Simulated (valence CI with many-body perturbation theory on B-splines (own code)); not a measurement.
**Level structure of Pa LXXXVII**

Computed by valence CI with perturbative core correlation (CI+MBPT): three valence electrons over a frozen Dirac-Fock core [He], a basis of 11 s, 11 p, 9 d, 7 f, 5 g, 2 h, 1 i functions for each j, with the one-electron correlation potential Σ1 (screened to all orders), the two-electron term Σ2, the three-electron term Σ3, Breit, model QED; selected single and double excitations, second order for the rest (own B-spline code, finite nucleus).

The last digits are not significant, and no measured levels were compared; by estimate large intervals hold to a few tenths of a per cent, small ones and those within an open d or f shell to about a per cent.

Levels 91 to 109 of 109, with energies above the lowest level, (2s^2 2p1/2) J=1/2. "Leading %" is the weight of the configuration and term that name the level; weights of strongly mixed levels are sums over their largest components and can fall short. In the jj column 3d3/2^4 stands for four electrons in 3d with j = 3/2. Lifetimes count E1, E2, E3, M1 and M2 decay at the calculated energies, and are blank where another channel may lead or the interval is too uncertain; long ones can be off by a factor of two.

| No. | Configuration | Term | J | E (eV) | Leading % | Lifetime | g | Second component | Leading jj |
| --- | --- | --- | --- | --- | --- | --- | --- | --- | --- |
| 91 | 2s2p3d | ²D° | 5/2 | 23470 | 61 | 184 as | 1.134 | 22 % 2s2p3d ²F° | 2s 2p3/2 3d5/2 (97 %) |
| 92 | 2p²3d | ²D | 5/2 | 23472 | 38 | 194 as | 1.095 | 30 % 2p²3d ²F | 2p1/2 2p3/2 3d3/2 (100 %) |
| 93 | 2s2p3d | ²P° | 3/2 | 23472 | 69 | 264 as | 1.246 | 9 % 2s2p3d ⁴D° | 2s 2p3/2 3d5/2 (100 %) |
| 94 | 2p²3d | ²D | 3/2 | 23478 | 47 | 191 as | 1.080 | 19 % 2p²3d ²P | 2p1/2 2p3/2 3d3/2 (100 %) |
| 95 | 2p²3d | ²P | 1/2 | 23492 | 40 | 184 as | 1.509 | 30 % 2p²3d ⁴P | 2p1/2 2p3/2 3d3/2 (100 %) |
| 96 | 2s²4s | ²S | 1/2 | 23566 | 98 | 1.84 fs | 1.984 |  | 2s^2 4s (98 %) |
| 97 | 2s²4p | ²P° | 1/2 | 23615 | 98 | 3.25 fs | 0.647 |  | 2s^2 4p1/2 (98 %) |
| 98 | 2p²3d | ⁴D | 7/2 | 23710 | 47 | 5.44 fs | 1.282 | 38 % 2p²3d ⁴F | 2p1/2 2p3/2 3d5/2 (100 %) |
| 99 | 2p²3d | ²G | 9/2 | 23727 | 66 | 8.93 fs | 1.146 | 34 % 2p²3d ⁴F | 2p1/2 2p3/2 3d5/2 (100 %) |
| 100 | 2p²3d | ²P | 3/2 | 23733 | 44 | 349 as | 1.300 | 23 % 2p²3d ⁴P | 2p1/2 2p3/2 3d5/2 (100 %) |
| 101 | 2p²3d | ²F | 5/2 | 23735 | 44 | 298 as | 1.100 | 18 % 2p²3d ⁴D | 2p1/2 2p3/2 3d5/2 (100 %) |
| 102 | 2p²3d | ²D | 5/2 | 23754 | 51 | 177 as | 1.258 | 34 % 2p²3d ⁴P | 2p1/2 2p3/2 3d5/2 (100 %) |
| 103 | 2p²3d | ²F | 7/2 | 23761 | 72 | 166 as | 1.113 | 14 % 2p²3d ⁴F | 2p1/2 2p3/2 3d5/2 (100 %) |
| 104 | 2p²3d | ²D | 3/2 | 23775 | 58 | 242 as | 0.943 | 28 % 2p²3d ²P | 2p1/2 2p3/2 3d5/2 (100 %) |
| 105 | 2p²3d | ²P | 1/2 | 23781 | 55 | 236 as | 1.255 | 39 % 2p²3d ²S | 2p1/2 2p3/2 3d5/2 (100 %) |
| 106 | 2s2p4s | ⁴P° | 1/2 | 23825 | 78 | 1.99 fs | 2.212 | 21 % 2s2p4s ²P° | 2s 2p1/2 4s (100 %) |
| 107 | 2s2p4s | ⁴P° | 3/2 | 23862 | 57 | 1.92 fs | 1.501 | 43 % 2s2p4s ²P° | 2s 2p1/2 4s (100 %) |
| 108 | 2s2p4p | ⁴D | 1/2 | 23868 | 67 | 1.70 fs | 0.381 | 21 % 2s2p4p ²P | 2s 2p1/2 4p1/2 (100 %) |
| 109 | 2s2p4s | ²P° | 1/2 | 23874 | 88 | 1.93 fs | 0.791 | 11 % 2s2p4s ⁴P° | 2s 2p1/2 4s (100 %) |

Timing: the run behind this took 5.2 min of wall time on one thread of AMD EPYC 7R43 (Zen 3). The host was shared, so the time is rough.
